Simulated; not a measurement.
Two isomers of CH3FOSSi: A = `OC1(F)[SiH2]S1`, B = `O[Si]1(F)CS1`.

Calculated with an electronic-structure code (gas phase, PBE0-D4/def2-TZVP geometries, no zero-point term in ΔE). CCSD(T)/CBS is the MP2 limit (def2-TZVPP, def2-QZVPP) plus CCSD(T) − MP2 in def2-TZVPP, frozen cores. DFT in def2-TZVPP. B3LYP here is the variant with VWN-RPA as its local correlation; programs differ in this. One conformer a species, not always the lowest.

A:

```xyz
8

O     1.4702    0.1762   -0.7907
C     0.5768   -0.0201    0.2065
F     1.1483    0.2186    1.4235
Si   -1.2385    0.2628   -0.0394
S    -0.3730   -1.6383    0.2131
H     2.1839   -0.4708   -0.7160
H    -2.0251    0.8257    1.0789
H    -1.7426    0.6460   -1.3760
```

B:

```xyz
8

O     0.280    0.636    1.805
Si   -0.277    0.564    0.285
F    -0.625    2.057   -0.088
C     0.344   -0.531   -1.018
S    -1.415   -1.002   -0.410
H     0.294   -0.187    2.298
H     1.065   -1.316   -0.814
H     0.334   -0.220   -2.059
```

Problem. Which is lower in electronic energy at CCSD(T)/CBS, and by how much? (An estimate is asked.)

Solution. Computed: B, by 392.8 kJ/mol.

Problem. Give E(B) − E(A) in kJ/mol with CCSD(T)/def2-SVP, LDA (SPW92), MP2/def2-TZVPP, B3LYP, B2PLYP, r2SCAN-D4, PBE-D4. (Estimate.)

Solution. The calculation gave: CCSD(T)/def2-SVP -328.5, LDA (SPW92) -340.7, MP2/def2-TZVPP -403.8, B3LYP -373.6, B2PLYP -386.4, r2SCAN-D4 -375.5, PBE-D4 -347.6. None reverses the order clearly.

Problem. Does the order hold for the free energy at 298.15 K (harmonic terms from PBE0-D4)? (An estimate is asked.)

Solution. The program gave: Yes: G(B) − G(A) = -381.1 kJ/mol, for one conformer each.

Largest T1 diagnostic: 0.014.

From PBE to PBE0 (25 % exact exchange), in def2-TZVPP and without D4, E(B) − E(A) moves by −18.1 kJ/mol. At CCSD(T), def2-SVP lies +64.3 kJ/mol from the extrapolated value and def2-TZVPP +4.7 kJ/mol.

Wall-clock times of runs on species here (8 atoms): PBE-D4/def2-TZVPP single point (2 runs), 3.3 to 3.6 s each; PBE0-D4/def2-TZVPP single point (2 runs), 3.9 to 4.6 s each; r2SCAN-D4/def2-TZVPP single point (2 runs), 6.5 to 7.5 s each; MP2/def2-QZVPP single point (2 runs), 24 to 27 s each; CCSD(T)/def2-TZVPP single point (2 runs), 2.3 to 2.5 min each; PBE0-D4/def2-TZVP vibrational analysis (2 runs), 2.7 to 3 min each. They ran on 2 threads of Arm Neoverse V1 or Arm Neoverse V2. The hosts were shared with other jobs. The program was a development build.
